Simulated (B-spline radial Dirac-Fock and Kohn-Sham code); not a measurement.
These are calculated numbers from an atomic code on a B-spline grid; the model is ΔSCF Dirac-Fock with Breit, self-energy and vacuum polarisation, finite nucleus, configuration average. Free atoms and ions in their tabulated ground configurations, energies from the vacuum level.

Question: Order these levels by binding energy, lowest first.
A. Ho⁷⁺ 3p1/2
B. No⁵⁺ 4p1/2
C. Mo 2p3/2
D. Lu⁵⁺ 3d5/2
E. Pa⁶⁺ 4p1/2
F. Rn 4s

Answer: F (1104.9 eV), E (1310.1 eV), D (1679.7 eV), B (1975.9 eV), A (2045.9 eV), C (2529.2 eV).
